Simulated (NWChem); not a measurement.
System: AlH4SCl; SMILES of its parts S.[AlH2][Cl]

Here is an NWChem input.

```
start job
memory heap 200 mb stack 900 mb global 1100 mb
geometry units angstroms noautoz
  Al    -1.065640    -0.278980     0.001889
  H     -1.777816    -0.041330     1.412425
  H     -1.782427    -0.043400    -1.406640
  Cl     0.584336    -1.668088     0.000204
  S      0.355477     1.877123    -0.002075
  H      1.202666     1.446678     0.976911
  H      1.199132     1.445445    -0.983571
end
basis spherical
  * library def2-svp
end
dft
  xc pbe0
  iterations 150
  vectors input atomic output neutral.movecs
end
task dft energy
charge 1
dft
  odft
  mult 2
  vectors input atomic output cation.movecs
end
task dft energy
```

Parts of the log:

```
             Northwest Computational Chemistry Package (NWChem) 7.3.0
             --------------------------------------------------------

 CS  symmetry detected

                             Geometry "geometry" -> ""
                             -------------------------

 Output coordinates in angstroms (scale by  1.889725989 to convert to a.u.)

  No.       Tag          Charge          X              Y              Z
 ---- ---------------- ---------- -------------- -------------- --------------
    1 Al                  13.0000    -1.07969394    -0.28926542     0.00000000
    2 H                    1.0000    -1.79265766    -0.04811357     1.40953476
    3 H                    1.0000    -1.79265766    -0.04811357    -1.40953476
    4 Cl                  17.0000     0.56141947    -1.68883373     0.00000000
    5 S                   16.0000     0.35510411     1.85776135     0.00000000
    6 H                    1.0000     1.19776993     1.42133469     0.98024277
    7 H                    1.0000     1.19776993     1.42133469    -0.98024277

 Effective nuclear repulsion energy (a.u.)     180.3186751694

      Symmetry information
      --------------------

 Group name             Cs
 Group number              2
 Group order               2
 No. of unique centers     5

                                 NWChem DFT Module
                                 -----------------

 Summary of "ao basis" -> "ao basis" (spherical)
 ------------------------------------------------------------------------------
       Tag                 Description            Shells   Functions and Types
 ---------------- ------------------------------  ------  ---------------------
 Al                         def2-svp                 8       18   4s3p1d
 H                          def2-svp                 3        5   2s1p
 Cl                         def2-svp                 8       18   4s3p1d
 S                          def2-svp                 8       18   4s3p1d

      Symmetry analysis of basis
      --------------------------

        a'         49
        a"         25

            General Information
            -------------------
          SCF calculation type: DFT
          Wavefunction type:  closed shell.
          No. of atoms     :     7
          No. of electrons :    50
           Alpha electrons :    25
            Beta electrons :    25
          Charge           :     0
          Spin multiplicity:     1
          Use of symmetry is: on ; symmetry adaption is: on
          Maximum number of iterations: 150
          AO basis - number of functions:    74
                     number of shells:    36
          Convergence on energy requested:  1.00D-06
          Convergence on density requested:  1.00D-05
          Convergence on gradient requested:  5.00D-04

              XC Information
              --------------
                         PBE0 Method XC Functional
                     Hartree-Fock (Exact) Exchange  0.250
          PerdewBurkeErnzerhof Exchange Functional  0.750
            Perdew 1991 LDA Correlation Functional  1.000 local
           PerdewBurkeErnz. Correlation Functional  1.000 non-local

             Grid Information
             ----------------
          Grid used for XC integration:  medium
          Radial quadrature: Mura-Knowles
          Angular quadrature: Lebedev.
          Tag              B.-S. Rad. Rad. Pts. Rad. Cut. Ang. Pts.
          ---              ---------- --------- --------- ---------
          Al                  1.25       88           9.0       590
          H                   0.35       45          11.0       434
          Cl                  1.00       88          10.0       590
          S                   1.00       88          10.0       590
          Grid pruning is: on
          Number of quadrature shells:   354
          Spatial weights used:  Erf1

      Superposition of Atomic Density Guess
      -------------------------------------

 Sum of atomic energies:       -1100.45937089

      Non-variational initial energy
      ------------------------------

 Total energy =   -1100.950420
 1-e energy   =   -1882.246641
 2-e energy   =     600.977546
 HOMO         =      -0.341504
 LUMO         =       0.056349

      Symmetry analysis of molecular orbitals - initial
      -------------------------------------------------

  Numbering of irreducible representations:

     1 a'          2 a"

  Orbital symmetries:

     1 a'          2 a'          3 a'          4 a'          5 a'
     6 a'          7 a"          8 a'          9 a"         10 a'
    11 a'         12 a'         13 a"         14 a'         15 a'
    16 a'         17 a'         18 a'         19 a"         20 a'
    21 a'         22 a"         23 a'         24 a"         25 a'
    26 a'         27 a"         28 a'         29 a'         30 a'
    31 a"         32 a'         33 a"         34 a'         35 a'

   convergence    iter        energy       DeltaE   RMS-Dens  Diis-err
 ---------------- ----- ----------------- --------- --------- ---------
 d= 0,ls=0.0,diis     1  -1102.4913420559 -1.28D+03  1.12D-02  2.98D-01
 d= 0,ls=0.0,diis     2  -1102.5177111825 -2.64D-02  5.60D-03  1.00D-01
 d= 0,ls=0.0,diis     3  -1102.5318773240 -1.42D-02  1.47D-03  1.01D-02
 d= 0,ls=0.0,diis     4  -1102.5333244016 -1.45D-03  2.15D-04  3.04D-04
 d= 0,ls=0.0,diis     5  -1102.5333750233 -5.06D-05  3.00D-05  3.77D-06
 d= 0,ls=0.0,diis     6  -1102.5333756579 -6.35D-07  9.42D-06  3.70D-07

         Total DFT energy =    -1102.533375657895
      One electron energy =    -1884.012896394644
           Coulomb energy =      674.813159452386
    Exchange-Corr. energy =      -73.652313885024
 Nuclear repulsion energy =      180.318675169386

 Numeric. integr. density =       50.000014764874

                  Occupations of the irreducible representations
                  ----------------------------------------------

                     irrep           alpha         beta
                     --------     --------     --------
                     a'               19.0         19.0
                     a"                6.0          6.0

                       DFT Final Molecular Orbital Analysis
                       ------------------------------------

 Vector   23  Occ=2.000000D+00  E=-3.301780D-01  Symmetry=a"
              MO Center= -2.8D-01, -1.0D+00, -8.4D-11, r^2= 3.3D+00
   Bfn.  Coefficient  Atom+Function         Bfn.  Coefficient  Atom+Function
  ----- ------------  ---------------      ----- ------------  ---------------
    41      0.464254  4 Cl pz                38      0.351462  4 Cl pz
    13      0.229167  1 Al pz                35      0.205566  4 Cl pz
    10      0.190535  1 Al pz                19      0.185741  2 H  s
    24     -0.185741  3 H  s                  7     -0.117237  1 Al pz
    20      0.053120  2 H  s                 25     -0.053120  3 H  s

 Vector   24  Occ=2.000000D+00  E=-3.067924D-01  Symmetry=a'
              MO Center=  3.0D-01, -8.6D-01, -1.2D-14, r^2= 3.7D+00
   Bfn.  Coefficient  Atom+Function         Bfn.  Coefficient  Atom+Function
  ----- ------------  ---------------      ----- ------------  ---------------
    40      0.403930  4 Cl py                39      0.389982  4 Cl px
    58      0.292271  5 S  py                37      0.285736  4 Cl py
    36      0.279632  4 Cl px                55      0.204085  5 S  py
    34      0.168207  4 Cl py                33      0.164032  4 Cl px
    52      0.113676  5 S  py                57      0.113132  5 S  px

 Vector   25  Occ=2.000000D+00  E=-2.872632D-01  Symmetry=a"
              MO Center= -8.3D-01, -6.7D-01,  3.0D-14, r^2= 3.9D+00
   Bfn.  Coefficient  Atom+Function         Bfn.  Coefficient  Atom+Function
  ----- ------------  ---------------      ----- ------------  ---------------
    41      0.425449  4 Cl pz                38      0.300217  4 Cl pz
    19     -0.258961  2 H  s                 24      0.258961  3 H  s
    20     -0.253644  2 H  s                 25      0.253644  3 H  s
    10     -0.187733  1 Al pz                35      0.175679  4 Cl pz
     7      0.111626  1 Al pz                17     -0.063519  1 Al d  1

 Vector   26  Occ=0.000000D+00  E=-1.587331D-02  Symmetry=a"
              MO Center=  7.3D-01,  1.6D+00, -6.7D-14, r^2= 2.7D+00
   Bfn.  Coefficient  Atom+Function         Bfn.  Coefficient  Atom+Function
  ----- ------------  ---------------      ----- ------------  ---------------
    59      0.943042  5 S  pz                66     -0.790593  6 H  s
    71      0.790593  7 H  s                 65     -0.313300  6 H  s
    70      0.313300  7 H  s                 56      0.298330  5 S  pz
    53      0.175967  5 S  pz                63      0.144630  5 S  d  1
    13      0.099191  1 Al pz                20     -0.070093  2 H  s

 Vector   27  Occ=0.000000D+00  E=-4.518133D-03  Symmetry=a'
              MO Center=  6.1D-01,  1.0D+00,  6.5D-14, r^2= 5.0D+00
   Bfn.  Coefficient  Atom+Function         Bfn.  Coefficient  Atom+Function
  ----- ------------  ---------------      ----- ------------  ---------------
    50      1.077313  5 S  s                 66     -0.764048  6 H  s
    71     -0.764048  7 H  s                 57      0.510844  5 S  px
    12     -0.471258  1 Al py                58     -0.437994  5 S  py
     4     -0.409178  1 Al s                  3      0.322309  1 Al s
    49      0.312849  5 S  s                 48     -0.219954  5 S  s

[...]
```

Level: PBE0/def2-SVP, vertical spin-unrestricted ions. Structure relaxed at the PBE-D3(BJ)/def2-SVP level.
